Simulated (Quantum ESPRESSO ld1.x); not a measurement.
The numbers below are computed, except where a source is named.
Input (ld1.x (Quantum ESPRESSO 7.5)):

```
 &input
    zed=87.0,
    iswitch=1,
    rel=0,
    dft='SLA-VWN',
    config='[Kr] 4d10 4f14',
    prefix='ld1',
    max_out_wfc=37,
    file_charge='ld1.rho',
 /
```

Command: `OMP_NUM_THREADS=1 ld1.x < ld1.in > ld1.out`

It prints (banner and zero overlaps left out):

```
     Program LD1 v.7.5 starts

     --------------------------- All-electron run ----------------------------

     atomic number is 87.00
     dft =SLA-VWN   lsd =0 sic =0 latt =0  beta=0.20 tr2=1.0E-14
     Exchange-correlation= SLA-VWN
                           (   1   2   0   0   0   0   0)
     mesh =2009 r(mesh) =  99.29467 a.u. xmin = -7.00 dx = 0.00800
     1 Ry =  13.60569312 eV

     n l     nl                  e(Ry)          e(Ha)          e(eV)
     1 0     1S 1( 2.00)     -6620.5209     -3310.2605    -90076.7759
     2 0     2S 1( 2.00)     -1176.4265      -588.2133    -16006.0983
     2 1     2P 1( 6.00)     -1138.0037      -569.0019    -15483.3295
     3 0     3S 1( 2.00)      -327.4451      -163.7226     -4455.1180
     3 1     3P 1( 6.00)      -308.8383      -154.4191     -4201.9586
     4 0     4S 1( 2.00)      -115.5585       -57.7792     -1572.2532
     4 1     4P 1( 6.00)      -107.1241       -53.5621     -1457.4983
     3 2     3D 1(10.00)      -274.0322      -137.0161     -3728.3983
     4 2     4D 1(10.00)       -91.4457       -45.7229     -1244.1825
     4 3     4F 1(14.00)       -69.9016       -34.9508      -951.0598

     final scf error:  8.3E-15 reached in  19 iterations

     Etot =  -44325.562568 Ry,  -22162.781284 Ha, -603080.001805 eV

     Ekin =   44314.549604 Ry,   22157.274802 Ha,  602930.162800 eV
     Encl = -102042.656539 Ry,  -51021.328270 Ha,-1388361.070329 eV
     Eh   =   14125.913869 Ry,    7062.956935 Ha,  192192.849187 eV
     Exc  =    -723.369502 Ry,    -361.684751 Ha,   -9841.943463 eV

     normalization and overlap integrals

     s(1S/1S) =  1.000000  <r> =   0.0174  <r2> =    0.0004  r(max) =   0.0116
     s(2S/2S) =  1.000000  <r> =   0.0729  <r2> =    0.0062  r(max) =   0.0627
     s(2P/2P) =  1.000000  <r> =   0.0615  <r2> =    0.0046  r(max) =   0.0485
     s(3S/3S) =  1.000000  <r> =   0.1823  <r2> =    0.0378  r(max) =   0.1703
     s(3P/3P) =  1.000000  <r> =   0.1731  <r2> =    0.0346  r(max) =   0.1585
     s(4S/4S) =  1.000000  <r> =   0.3899  <r2> =    0.1707  r(max) =   0.3701
     s(4P/4P) =  1.000000  <r> =   0.3897  <r2> =    0.1717  r(max) =   0.3672
     s(3D/3D) =  1.000000  <r> =   0.1503  <r2> =    0.0263  r(max) =   0.1247
     s(4D/4D) =  1.000000  <r> =   0.3865  <r2> =    0.1711  r(max) =   0.3556
     s(4F/4F) =  1.000000  <r> =   0.3733  <r2> =    0.1618  r(max) =   0.3055

     ------------------------ End of All-electron run ------------------------
```

Run on one thread of a shared host, so times are rough (Intel(R) Xeon(R) Processor @ 2.60GHz): 0.37 s of CPU time, 1.3 s wall, 19 iterations on 2009 mesh points.
